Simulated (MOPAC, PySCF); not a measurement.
C₅H₁₂, SMILES `CC(C)CC` (C–C–C–C torsion 173°), neutral singlet in the gas phase. 

Cartesian coordinates (Å):
```xyz
17

C      2.0700    -0.2599    -0.0477
C      0.7692     0.2180    -0.6875
C     -0.5068    -0.3109    -0.0206
C     -1.7396     0.0799    -0.8359
C     -0.6457     0.1670     1.4254
H      2.9357     0.0887    -0.6138
H      2.1795     0.1053     0.9746
H      2.1121    -1.3518    -0.0163
H      0.7385     1.3137    -0.6844
H      0.7592    -0.0822    -1.7400
H     -0.4431    -1.4064    -0.0093
H     -1.6704    -0.2889    -1.8615
H     -1.8450     1.1677    -0.8795
H     -2.6526    -0.3241    -0.3934
H     -0.6773     1.2599     1.4672
H      0.1840    -0.1673     2.0491
H     -1.5678    -0.2087     1.8737
```
Charge 0, spin multiplicity 1.

All levels are single points at this geometry (B3LYP-D3(BJ)/def2-TZVP); Pople sets use spherical d functions. Orbital energies aren't observables, and empty levels follow the basis.

BP86/6-31G* in PySCF gives HOMO (eV) = -7.32.

Task: Estimate the HOMO (eV) from each of these levels: B3LYP-D3(BJ)/def2-TZVP in PySCF; M06-2X/6-31G* in PySCF; PBE/6-31G* in PySCF; HF/6-31G* in PySCF; HF/STO-3G in PySCF; AM1 in MOPAC; PM3 in MOPAC; PM7 in MOPAC.

Result: 
```json
[
 {"level": "B3LYP-D3(BJ)/def2-TZVP in PySCF", "HOMO (eV)": "-8.61"},
 {"level": "M06-2X/6-31G* in PySCF", "HOMO (eV)": "-9.96"},
 {"level": "PBE/6-31G* in PySCF", "HOMO (eV)": "-7.21"},
 {"level": "HF/6-31G* in PySCF", "HOMO (eV)": "-12.11"},
 {"level": "HF/STO-3G in PySCF", "HOMO (eV)": "-11.07"},
 {"level": "AM1 in MOPAC", "HOMO (eV)": "-11.21"},
 {"level": "PM3 in MOPAC", "HOMO (eV)": "-11.46"},
 {"level": "PM7 in MOPAC", "HOMO (eV)": "-11.06"}
]
```
